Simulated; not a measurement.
The numbers below are computed, except where a source is named.
Ionisation ladder of krypton, from Kr to Kr21+. Each ion is in the ground configuration listed by NIST, and IE = E(next ion) - E(this ion). Code: a radial shooting solver on a logarithmic mesh with Libxc functionals. Model: scalar-relativistic Kohn-Sham, PBE, spin-unpolarised, spherical densities, point nucleus.

species      configuration  E (hartree)  IE, Delta-SCF (eV)  -e(HOMO) (eV)  HOMO  <r> HOMO (bohr)  IE, NIST (eV)       kind  error (eV)
Kr                    [Kr]  -2790.26526              14.289          9.247    4p             1.95         14.000       exp.      +0.289
Kr+      [Ar] 3d10 4s2 4p5  -2789.74015              25.175         19.549    4p             1.83         24.360       exp.      +0.815
Kr2+     [Ar] 3d10 4s2 4p4  -2788.81498              37.075         30.979    4p             1.74          35.84       exp.      +1.237
Kr3+     [Ar] 3d10 4s2 4p3  -2787.45251              49.811         43.323    4p             1.66           50.9       exp.      -1.039
Kr4+     [Ar] 3d10 4s2 4p2  -2785.62201              63.250         56.433    4p             1.60           64.7  semi-emp.      -1.440
Kr5+     [Ar] 3d10 4s2 4p1  -2783.29762              77.276         70.186    4p             1.54           78.5  semi-emp.      -1.214
Kr6+         [Ar] 3d10 4s2  -2780.45777              110.35         102.32    4s             1.36         109.13     theory        +1.2
Kr7+         [Ar] 3d10 4s1  -2776.40233              126.82         118.50    4s             1.33         125.80       exp.        +1.0
Kr8+             [Ar] 3d10  -2771.74194              233.66         215.24    3d            0.541            233  semi-emp.        +0.7
Kr9+              [Ar] 3d9  -2763.15506              271.83         252.48    3d            0.525            268     theory        +3.8
Kr10+             [Ar] 3d8  -2753.16537              311.84         291.59    3d            0.510            308     theory        +3.8
Kr11+             [Ar] 3d7  -2741.70536              353.63         332.50    3d            0.497            350     theory        +3.6
Kr12+             [Ar] 3d6  -2728.70972              397.14         375.16    3d            0.484            391     theory        +6.1
Kr13+             [Ar] 3d5  -2714.11499              442.34         419.53    3d            0.473            446     theory        -3.7
Kr14+             [Ar] 3d4  -2697.85942              489.17         465.56    3d            0.462            492     theory        -2.8
Kr15+             [Ar] 3d3  -2679.88277              537.60         513.20    3d            0.452            540     theory        -2.4
Kr16+             [Ar] 3d2  -2660.12631              587.59         562.43    3d            0.442            591     theory        -3.4
Kr17+             [Ar] 3d1  -2638.53281              639.09         613.19    3d            0.433            640     theory        -0.9
Kr18+                 [Ar]  -2615.04656              790.55         766.46    3p            0.465         785.32  semi-emp.        +5.2
Kr19+         [Ne] 3s2 3p5  -2585.99440              839.59         815.13    3p            0.459            832  semi-emp.        +8.0
Kr20+         [Ne] 3s2 3p4  -2555.13994              889.34         864.54    3p            0.454            883  semi-emp.        +6.5
Kr21+         [Ne] 3s2 3p3  -2522.45737              939.71         914.61    3p            0.449            945  semi-emp.        -5.3

Reference values: NIST Atomic Spectra Database (exp. = measured, semi-emp. = semi-empirical, theory = theoretical value adopted there). Errors are taken from the NIST values before rounding. The ionisation energy per charge of the ion left behind rises most, in proportion, at Kr8+ ([Ar] 3d10), from 15.852 to 25.962 eV. Against the entries that are not theoretical the mean signed error is +0.5 % and the largest +3.5 %. Spin polarisation and multiplet splitting are left out, so open shells lie too high by an amount that depends on their filling.

Beside tabulated values, note that spin-unpolarised runs miss the spin-polarisation part of the exchange energy of open shells.

Timing: 23 timed runs behind this needed 0.06 to 0.13 s of wall time each (median 0.09 s), on one thread (processor not recorded).
